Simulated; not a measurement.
Reaction (atomization): `O[SiH]([GaH2])CF` → C• + F• + Ga• + 6 H• + O• + Si•

Calculated with an electronic-structure code (gas phase, PBE0-D4/def2-TZVP geometries, no zero-point term in ΔE). CBS: MP2 limit from def2 TZ/QZ plus the TZ coupled-cluster correction, frozen cores. This one scheme is used for every species, atoms too. For atomizations the MP2-based limit and the directly extrapolated one differ by several kJ/mol either way, and by 10 to 25 for some Ge, Se and Sn compounds, so smaller differences from it don't rank the levels. DFT in def2-TZVPP. B3LYP here is the variant with VWN-RPA as its local correlation; programs differ in this. Open shells (•) are unrestricted, without spin–orbit coupling. Spin–orbit coupling would lower the free atoms: a little for C, F, O, Si; clearly for Ga. For Ga outer-core shells are correlated without core-valence functions, so the limit isn't a true one: a few kJ/mol of doubt a bond, and 10 to 20 or more in all where bonds break to atoms. Scalar relativity is left out up to krypton. Each species was taken in one conformer, which may not be the lowest.

| level | ΔE (eV) | difference from CCSD(T)/CBS |
| --- | --- | --- |
| LDA (SPW92) | 42.52 | 5.35 |
| B3LYP-D4 | 36.82 | -0.35 |
| r2SCAN0-D4 | 36.48 | -0.69 |
| BHLYP-D4 | 35.80 | -1.37 |
| CAM-B3LYP-D4 | 37.17 | 0.00 |
| BHLYP | 35.46 | -1.71 |
| LC-ωPBE | 36.95 | -0.22 |
| CCSD(T)/def2-SVP | 34.59 | -2.58 |
| SCS-MP2/def2-TZVPP | 36.56 | -0.61 |
| CCSD(T)/def2-TZVPP | 36.23 | -0.94 |
| CCSD(T)/CBS | 37.17 | 0 |

Largest T1 diagnostic among the species: 0.013.

At CCSD(T), def2-SVP lies −2.59 eV from the extrapolated value and def2-TZVPP −0.94 eV: correlation converges slowly with the basis, and small sets miss more of it in the bonded molecule than in its fragments. From r2SCAN to r2SCAN0 (25 % exact exchange), in def2-TZVPP and without D4, ΔE moves by −0.69 eV: exact exchange takes away binding that semilocal exchange gives to molecules. Leaving LDA and LC-ωPBE aside and taking each functional with its dispersion term where it has one, the values, not all of them listed here, spread over 1.60 eV, from BHLYP-D4 to PBE-D4. LDA lies +5.37 eV from PBE without D4, its usual overbinding.

Wall times of runs on species here (11 atoms): PBE-D4/def2-TZVPP single point, 3.1 s; PBE0-D4/def2-TZVPP single point, 4.3 s; CAM-B3LYP-D4/def2-TZVPP single point, 5 s; r2SCAN0-D4/def2-TZVPP single point, 7 s; PBE0-D4/def2-TZVP relaxation, 83 s; CCSD(T)/def2-TZVPP single point, 5.5 min. They ran on 4 threads of Arm Neoverse V2. The hosts were shared, and the program was a development build.
